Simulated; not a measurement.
Reaction (formal exchange of groups at a B–Al bond): `B[O][AlH][BH2]` + `OC(F)Cl` → `BC(F)Cl` + `B[O][AlH][OH]`

Computed with an electronic-structure code on PBE0-D4/def2-TZVP structures; ΔE is electronic, products minus reactants. CCSD(T)/CBS is the MP2 limit (def2-TZVPP, def2-QZVPP) plus CCSD(T) − MP2 in def2-TZVPP, frozen cores. Functionals use def2-TZVPP. B3LYP here is the variant with VWN-RPA as its local correlation; programs differ in this. HSE06 is defined as in plane-wave codes. One conformer a species, not always the lowest. Close contacts that the SMILES don't draw, and that count in the energies: Cl···B 2.15 Å in `BC(F)Cl`.

`B[O][AlH][BH2]`:

Cartesian coordinates in Å:
```
B 1.673 -1.183 0.906
O 0.589 -0.808 0.229
Al -0.787 -0.316 -0.625
B -1.307 1.737 -0.522
H 2.751 -1.159 0.366
H 1.567 -1.538 2.052
H -1.549 -1.458 -1.419
H -0.895 2.548 -1.304
H -2.042 2.176 0.317
```

`OC(F)Cl`:

Z-matrix (Å, degrees):
```
C
F 1 1.357
Cl 1 1.794 2 106.8
O 1 1.346 2 111.5 3 -123.2
H 1 1.088 2 109.3 3 116.1
H 4 0.965 1 109.3 2 64.5
```

`BC(F)Cl`:

Cartesian coordinates in Å:
```
B 0.548 -0.677 0.009
C -0.175 0.688 -0.120
F -0.700 1.084 -1.284
Cl -1.410 -0.346 0.831
H 1.277 -0.844 0.936
H 0.437 -1.455 -0.885
H 0.023 1.550 0.513
```

`B[O][AlH][OH]`:

```xyz
8

B    -1.676    0.228   -0.660
O    -0.535    0.080    0.012
Al    0.892   -0.103    0.887
O     2.357   -0.348    0.092
H    -2.030    1.329   -0.996
H    -2.339   -0.742   -0.928
H     0.863   -0.047    2.449
H     2.469   -0.396   -0.856
```

```csv
level,ΔE (eV),difference from CCSD(T)/CBS
LDA (SPW92),-2.29,-0.01
PBE-D4,-2.21,0.07
revPBE-D4,-2.19,0.09
BLYP-D4,-2.28,0.00
r2SCAN-D4,-2.31,-0.03
B97M-V,-2.23,0.05
PBE0-D4,-2.18,0.10
B3LYP-D4,-2.25,0.03
r2SCANh-D4,-2.30,-0.02
r2SCAN0-D4,-2.28,0.00
HSE06-D4,-2.18,0.10
CAM-B3LYP-D4,-2.23,0.05
ωB97X-V,-2.14,0.14
ωB97M-V,-2.28,0.00
B2PLYP,-2.30,-0.02
PBE,-2.20,0.08
revPBE,-2.15,0.13
BLYP,-2.25,0.03
r2SCAN,-2.31,-0.03
PBE0,-2.17,0.11
B3LYP,-2.23,0.05
r2SCANh,-2.30,-0.02
r2SCAN0,-2.28,0.00
HSE06,-2.17,0.11
CAM-B3LYP,-2.23,0.05
LC-ωPBE,-2.17,0.11
RPA@PBE/def2-TZVPP,-2.18,0.10
HF/def2-SVP,-1.84,0.44
MP2/def2-SVP,-2.20,0.08
CCSD/def2-SVP,-2.03,0.25
CCSD(T)/def2-SVP,-2.06,0.22
HF/def2-TZVPP,-1.99,0.29
MP2/def2-TZVPP,-2.41,-0.13
SCS-MP2/def2-TZVPP,-2.31,-0.03
CCSD(T)/def2-TZVPP,-2.24,0.04
HF/def2-QZVPP,-2.00,0.28
MP2/def2-QZVPP,-2.44,-0.16
SCS-MP2/def2-QZVPP,-2.33,-0.05
HF/CBS(def2),-2.00,0.28
MP2/CBS(def2),-2.45,-0.17
CCSD(T)/CBS,-2.28,0
```

Largest T1 diagnostic among the species: 0.014.

At CCSD(T), def2-SVP lies +0.22 eV from the extrapolated value and def2-TZVPP +0.04 eV. From r2SCAN to r2SCAN0 (25 % exact exchange), in def2-TZVPP and without D4, ΔE moves by +0.03 eV.

CCSD(T)/CBS has its own doubt, a few kJ/mol and more with outer-core shells, so smaller differences from it don't rank the levels.

Wall times of runs on species here (6 to 9 atoms): revPBE-D4/def2-TZVPP single point (4 runs), 1.2 to 2.6 s each; LC-wPBE/def2-TZVPP single point (4 runs), 1.6 to 3.1 s each; B3LYP-D4/def2-TZVPP single point (4 runs), 2.1 to 4.5 s each; r2SCANh-D4/def2-TZVPP single point (4 runs), 3.1 to 6 s each; MP2/def2-QZVPP single point (4 runs), 8.5 to 19 s each; PBE0-D4/def2-TZVP vibrational analysis (4 runs), 47 s to 2.4 min each. They ran on 2 threads of various Arm Neoverse and Intel Xeon processors. The hosts were shared, so the times are rough. The program was a development build.
